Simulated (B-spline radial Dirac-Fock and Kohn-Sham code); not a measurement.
# Auger decay of the 4d3/2 hole in Hs

System: neutral hassium, [Rn] 5f14 6d6 7s2 (predicted ground configuration).

Input of the calculation (task.json; shells as n, l, electrons):

```json
{"items": [{
  "Z": 108,
  "q": 0,
  "cfg": [[1, 0, 2], [2, 0, 2], [2, 1, 6], [3, 0, 2], [3, 1, 6], [3, 2, 10], [4, 0, 2], [4, 1, 6], [4, 2, 10], [4, 3, 14], [5, 0, 2], [5, 1, 6], [5, 2, 10], [5, 3, 14], [6, 0, 2], [6, 1, 6], [6, 2, 6], [7, 0, 2]],
  "A": 269,
  "rrms": 5.9666,
  "do": ["binding", "quiet", "decay"],
  "holes": ["K", "L1", "L2", "L3", "M1", "M2", "M3", "M4", "M5", "N1", "N2", "N3", "N4", "N5", "N6", "N7"]
}]}
```

Run with: `python xray_run.py task.json out`

These are calculated numbers from a radial finite-basis atomic code; the model is one-electron (LDA, Dirac) transition rates at Dirac-Fock energies. Kinetic energies are configuration averages from the vacuum level; the two-hole energies are estimated from single-hole states.

```
transition  kinetic energy (eV)  width (meV)  share (%)
   N4-N6O3                149.5          924       14.4
   N4-N6O4                302.2          941       14.7
   N4-N6O5                326.4          962       15.0
   N4-N7O4                330.0          976       15.2
   N4-N6P1                445.7          209        3.3
   N4-N6P2                483.1          180        2.8
   N4-N6O7                511.2          139        2.2
   N4-N6P3                516.0          144        2.2
   N4-O4O5                947.2          183        2.9
   N4-O4O7               1130.5          173        2.7
```

Coster-Kronig rates are the weakest part of this model and often come out 1.5 to 2.5 times too large. The listed channels hold 75 % of the non-radiative rate. Summed by principal shells, of 6.41 eV in all: NNO 68.3 %, NOO 17.2 %, NNP 11.9 %, NOP 2.1 %, NNQ 0.5 %.
